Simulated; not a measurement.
Ionisation ladder of americium, from Am XLV to Am LXVI. Each ion is in the ground configuration listed by NIST, and IE = E(next ion) - E(this ion). Method: Dirac Kohn-Sham, BLYP, spin-unpolarised, spherical densities, finite nucleus; open shells fill j = l - 1/2 first; Fermi nuclear charge, rms radius 5.9048 fm; computed with a radial shooting solver on a logarithmic mesh with Libxc functionals.

| species | configuration | IE, Delta-SCF (eV) | -e(HOMO) (eV) | HOMO | <r> HOMO (bohr) | IE, NIST (eV) | kind | error (eV) |
|---|---|---|---|---|---|---|---|---|
| Am XLV | [Kr] 4d10 4f5 | 2176.5 | 2137.8 | 4f5/2 | 0.291 | 2160 | theory | +16.5 |
| Am XLVI | [Kr] 4d10 4f4 | 2254.6 | 2215.4 | 4f5/2 | 0.288 | 2240 | theory | +14.6 |
| Am XLVII | [Kr] 4d10 4f3 | 2333.7 | 2294.0 | 4f5/2 | 0.285 | 2320 | theory | +13.7 |
| Am XLVIII | [Kr] 4d10 4f2 | 2413.9 | 2373.6 | 4f5/2 | 0.283 | 2410 | theory | +3.9 |
| Am XLIX | [Kr] 4d10 4f1 | 2495.0 | 2454.3 | 4f5/2 | 0.281 | 2480 | theory | +15.0 |
| Am L | [Kr] 4d10 | 2876.0 | 2838.7 | 4d5/2 | 0.307 | 2874 | theory | +2.0 |
| Am LI | [Kr] 4d9 | 2950.9 | 2913.3 | 4d5/2 | 0.305 | 2946 | theory | +4.9 |
| Am LII | [Kr] 4d8 | 3026.4 | 2988.6 | 4d5/2 | 0.303 | 3021 | theory | +5.4 |
| Am LIII | [Kr] 4d7 | 3102.4 | 3064.3 | 4d5/2 | 0.302 | 3101 | theory | +1.4 |
| Am LIV | [Kr] 4d6 | 3179.0 | 3140.6 | 4d5/2 | 0.300 | 3178 | theory | +1.0 |
| Am LV | [Kr] 4d5 | 3256.2 | 3217.5 | 4d5/2 | 0.298 | 3251 | theory | +5.2 |
| Am LVI | [Kr] 4d4 | 3406.0 | 3366.1 | 4d3/2 | 0.290 | 3402 | theory | +4.0 |
| Am LVII | [Kr] 4d3 | 3486.1 | 3445.9 | 4d3/2 | 0.288 | 3479 | theory | +7.1 |
| Am LVIII | [Kr] 4d2 | 3566.7 | 3526.3 | 4d3/2 | 0.286 | 3563 | theory | +3.7 |
| Am LIX | [Kr] 4d1 | 3647.9 | 3607.2 | 4d3/2 | 0.285 | 3641 | theory | +6.9 |
| Am LX | [Kr] | 3963.6 | 3924.7 | 4p3/2 | 0.297 | 3956 | theory | +7.6 |
| Am LXI | [Ar] 3d10 4s2 4p5 | 4041.5 | 4002.5 | 4p3/2 | 0.296 | 4033 | theory | +8.5 |
| Am LXII | [Ar] 3d10 4s2 4p4 | 4119.6 | 4080.5 | 4p3/2 | 0.295 | 4115 | theory | +4.6 |
| Am LXIII | [Ar] 3d10 4s2 4p3 | 4197.8 | 4158.7 | 4p3/2 | 0.294 | 4191 | theory | +6.8 |
| Am LXIV | [Ar] 3d10 4s2 4p2 | 4661.7 | 4618.7 | 4p1/2 | 0.268 | 4642 | theory | +19.7 |
| Am LXV | [Ar] 3d10 4s2 4p1 | 4747.8 | 4704.8 | 4p1/2 | 0.266 | 4733 | theory | +14.8 |
| Am LXVI | [Ar] 3d10 4s2 | 4983.8 | 4942.0 | 4s1/2 | 0.271 | 4960 | theory | +23.8 |

Reference values: NIST Atomic Spectra Database (exp. = measured, semi-emp. = semi-empirical, theory = theoretical value adopted there). The ionisation energy per charge of the ion left behind rises most, in proportion, at Am L ([Kr] 4d10), from 50.918 to 57.520 eV. Spin polarisation and multiplet splitting are left out, so open shells lie too high by an amount that depends on their filling.

Beside tabulated values, note that spin-unpolarised runs miss the spin-polarisation part of the exchange energy of open shells.

Run times: 23 timed runs behind this took 0.08 to 0.13 s of wall time each (median 0.1 s), on one thread (processor not recorded).
